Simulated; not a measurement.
Program: an electronic-structure code.

Input:

```yaml
crystal:
  periodic: [false, false, false]
  atoms:
    - { symbol: Si, position_ang: [0.0, 0.0, 0.0] }
    - { symbol: H, position_ang: [0.0, 0.0, 1.81] }
    - { symbol: "N", position_ang: [1.7163, 0.0, -0.6061] }
    - { symbol: H, position_ang: [2.2145, -0.918, -0.7868] }
    - { symbol: H, position_ang: [2.2175, 0.918, -0.7783] }
    - { symbol: F, position_ang: [-0.7489, 1.2974, -0.5295] }
    - { symbol: F, position_ang: [-0.7489, -1.2974, -0.5295] }
    - { symbol: S, position_ang: [-2.3345, 0.0, 0.7757] }
    - { symbol: H, position_ang: [-3.0901, -0.8728, -0.0163] }
    - { symbol: H, position_ang: [0.15, 0.1, 0.0] }
basis:
  gaussian: { orbitals: def2-SVP }
hamiltonian:
  xc: pbe
  dispersion: d4
neb:
  order_check: false
  images: 5
  f_tol: 0.05
  max_iterations: 8
  final_atoms:
    - { symbol: Si, position_ang: [0.0, 0.0, 0.0] }
    - { symbol: H, position_ang: [0.0, 0.0, 1.81] }
    - { symbol: "N", position_ang: [1.7163, 0.0, -0.6061] }
    - { symbol: H, position_ang: [2.2145, -0.918, -0.7868] }
    - { symbol: H, position_ang: [2.2175, 0.918, -0.7783] }
    - { symbol: F, position_ang: [-0.7489, 1.2974, -0.5295] }
    - { symbol: F, position_ang: [-0.7489, -1.2974, -0.5295] }
    - { symbol: S, position_ang: [-2.3345, 0.0, 0.7757] }
    - { symbol: H, position_ang: [-3.0901, -0.8728, -0.0163] }
    - { symbol: H, position_ang: [-0.9511, 0.0, 1.8802] }
  initial_path: idpp
```

Command:

```bash
$ dft run input.yaml --threads 2 --pin off --max-ram 3072MiB --backend cpu --events-out ev --progress --plain --runs-dir out
```

**Question.** What happens when this is run, and what is wrong with the input?

**Answer.** The last atom was typed 0.18 Å from the first. The program accepted the input, but its numbers aren't properties of this system. It did not converge within its limit.

```
WARN: NEB end point (image 0): max|allowed force component| = 3.676e3 eV/Å (the criterion of neb.relax_end_points is 1.000e-2). That is over neb.f_tol: it is no minimum, so the barrier can be far off. Relax it first
WARN: NEB end point (image 6): max|allowed force component| = 2.987e0 eV/Å (the criterion of neb.relax_end_points is 1.000e-2). That is over neb.f_tol: it is no minimum, so the barrier can be far off. Relax it first
NEB iter   1: max|band force component| = 1.896e2 eV/Å  barrier→ = 0.0000 eV  barrier← = 453.6376 eV  Δτ_max = 0.2000 Å  (562 SCF iters)
NEB iter   2: max|band force component| = 3.048e1 eV/Å  barrier→ = 0.0000 eV  barrier← = 453.6376 eV  Δτ_max = 0.2000 Å  (200 SCF iters)
NEB iter   3: max|band force component| = 3.077e1 eV/Å  barrier→ = 0.0000 eV  barrier← = 453.6376 eV  Δτ_max = 0.1010 Å  (175 SCF iters)
NEB iter   4: max|band force component| = 1.259e1 eV/Å  barrier→ = 0.0000 eV  barrier← = 453.6376 eV  Δτ_max = 0.2000 Å  (171 SCF iters)
NEB iter   5: max|band force component| = 6.371e0 eV/Å  barrier→ = 0.0000 eV  barrier← = 453.6376 eV  Δτ_max = 0.1975 Å  (173 SCF iters)
NEB iter   6: max|band force component| = 5.031e0 eV/Å  barrier→ = 0.0000 eV  barrier← = 453.6376 eV  Δτ_max = 0.1978 Å  (173 SCF iters)
NEB iter   7: max|band force component| = 3.021e0 eV/Å  barrier→ = 0.0000 eV  barrier← = 453.6376 eV  Δτ_max = 0.2000 Å  (168 SCF iters)
NEB iter   8: max|band force component| = 1.688e0 eV/Å  barrier→ = 0.0000 eV  barrier← = 453.6376 eV  Δτ_max = 0.2000 Å  (159 SCF iters)
Error: NEB band did not converge after 8 iterations: max|band force component| = 1.69e0 eV/Å (threshold 5.0e-2); raise `neb.max_iterations` in a new run, which can start from the last band evaluated (`neb.initial_path`, with `crystal.atoms` and `neb.final_atoms` set to its first and last images), …
```

Timing: the PBE-D4/def2-SVP path search behind this (10 atoms in its input) lasted 71 s of wall time on 2 threads of Arm Neoverse V2, with a peak memory of 0.15 GiB. The host was shared, so the time is rough. The program was a development build.
